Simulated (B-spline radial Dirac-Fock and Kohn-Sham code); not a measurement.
# Pa⁴⁺ in Watson spheres of different radius

The computed values come from a radial atomic solver: ΔSCF Dirac-Fock with Breit, self-energy and vacuum polarisation, finite nucleus, configuration average. The ion, [Rn] 5f1, sits in a hollow sphere of charge Q = -4, a simple model of the Madelung potential. Inside the sphere an electron's potential energy is raised by the constant 14.40·|Q|/R eV, so binding energies fall by about that much as long as the orbitals stay inside.

```
radius (Å)  14.40 |Q|/R (eV)   1s (eV)  2s (eV)  2p1/2 (eV)  2p3/2 (eV)  3s (eV)  3p1/2 (eV)  3p3/2 (eV)  3d3/2 (eV)  3d5/2 (eV)  4s (eV)  4p1/2 (eV)  4p3/2 (eV)  4d3/2 (eV)  4d5/2 (eV)  4f5/2 (eV)  4f7/2 (eV)  5s (eV)  5p1/2 (eV)  5p3/2 (eV)  5d3/2 (eV)  5d5/2 (eV)  5f (eV)  6s (eV)  6p1/2 (eV)  6p3/2 (eV)
       1.8             32.00  112607.3  21128.3     20327.2     16744.7   5386.7      5025.5      4195.1      3624.8      3457.7   1406.1      1243.5      1026.4       765.9       725.9       381.8       371.9    326.5       261.8       211.6       113.3       105.8    10.86    58.33       36.80       27.24
       2.7             21.33  112617.9  21138.8     20337.7     16755.2   5397.2      5036.1      4205.7      3635.3      3468.2   1416.7      1254.1      1036.9       776.5       736.4       392.3       382.4    337.1       272.3       222.2       123.9       116.4    21.43    68.92       47.38       37.81
```

From the smallest to the largest radius 1s moves by +10.6 eV, while the constant potential alone would give +10.7 eV; the difference comes from charge outside the sphere and its screening.
